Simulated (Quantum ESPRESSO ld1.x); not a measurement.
Task: Neutral plutonium, 94 electrons, occupied as [Rn] 5f6 7s1.5 6d0.5 (fractional occupations, a model configuration). Method: scalar-relativistic Kohn-Sham, LDA (Slater exchange, Perdew-Wang correlation), spin-polarised, spherical densities, point nucleus; open shells are filled with parallel spins first; computed with ld1.x of Quantum ESPRESSO 7.5. Some entries of the table are withheld. Estimate them.

| orbital | occ. | eigenvalue (eV) | <1/r> (bohr^-1) | r(max) (bohr) |
|---|---|---|---|---|
| 1s up | 1 | -122319 | 128.0 | 0.007802 |
| 1s down | 1 | -122319 | 128.0 | 0.007802 |
| 2s up | 1 | -23058.6 | 30.15 | 0.04669 |
| 2s down | 1 | -23058.6 | 30.15 | 0.04669 |
| 2p up | 3 | -18999.0 | 24.82 | 0.04017 |
| 2p down | 3 | -18998.9 | 24.82 | 0.04017 |
| 3s up | 1 | -5860.17 | 11.08 | 0.1324 |
| 3s down | 1 | -5859.62 | 11.08 | 0.1324 |
| 3p up | 3 | -4740.16 | 9.593 | 0.1358 |
| 3p down | 3 | -4739.60 | 9.594 | 0.1358 |
| 3d up | 5 | -3803.69 | 8.880 | 0.1110 |
| 3d down | 5 | -3803.23 | 8.881 | 0.1110 |
| 4s up | 1 | -1509.35 | 4.844 | 0.2943 |
| 4s down | 1 | -1508.94 | 4.844 | 0.2944 |
| 4p up | 3 | -1144.02 | 4.231 | 0.3159 |
| 4p down | 3 | -1143.64 | 4.231 | 0.3159 |
| 4d up | 5 | -788.799 | 3.823 | 0.3187 |
| 4d down | 5 | -788.378 | 3.823 | 0.3187 |
| 4f up | 7 | -416.089 | 3.483 | 0.2752 |
| 4f down | 7 | -415.501 | 3.483 | 0.2753 |
| 5s up | 1 | -337.425 | 2.202 | 0.6080 |
| 5s down | 1 | -335.546 | 2.208 | 0.6072 |
| 5p up | 3 | -223.138 | 1.890 | 0.6774 |
| 5p down | 3 | -220.748 | 1.896 | 0.6762 |
| 5d up | 5 | -106.413 | 1.570 | 0.7638 |
| 5d down | 5 | -103.524 | 1.577 | 0.7616 |
| 6s up | 1 | -49.8298 | 0.9356 | 1.290 |
| 6s down | 1 | -46.8131 | 0.9282 | 1.293 |
| 6p up | 3 | -22.9578 | (1) | 1.555 |
| 6p down | 3 | -20.5370 | (2) | 1.568 |
| 7s up | 1 | -4.1972 | 0.3086 | 3.425 |
| 7s down | 0.5 | -3.3608 | 0.2905 | 3.572 |
| 5f up | 6 | -2.6718 | 0.9667 | 0.9946 |
| 6d up | 0.5 | -1.6715 | 0.3724 | (3) |
| 6d down | 0 | -0.6427 | 0.3140 | (4) |

Result: 
(1) 6p up <1/r> (bohr^-1): 0.7296
(2) 6p down <1/r> (bohr^-1): 0.7168
(3) 6d up r(max) (bohr): 2.466
(4) 6d down r(max) (bohr): 2.675

The calculation behind this took 1.4 s of wall time on one thread of Intel Xeon at 2.6 GHz. The host was shared, so the time is rough.
